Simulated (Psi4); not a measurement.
Pt, triplet (core potentials on Pt).

Input for Psi4:
```
memory 2 GB

molecule mol {
0 3
  Pt    0.000000    0.000000    0.000000
}

set basis def2-svpd
set reference uks

energy('r2scan')
print_variables()
```

**Question.** Give the total energy at the level Psi4 with R2SCAN/def2-SVPD.

**Answer.** -119.301501 Ha

**Question.** Give the number of basis functions at the level R2SCAN/def2-SVPD.

**Answer.** 35

**Question.** Predict the <S^2> from R2SCAN/def2-SVPD.

**Answer.** 2.002

These values belong to the state on which the SCF converged, which isn't shown to be the lowest.
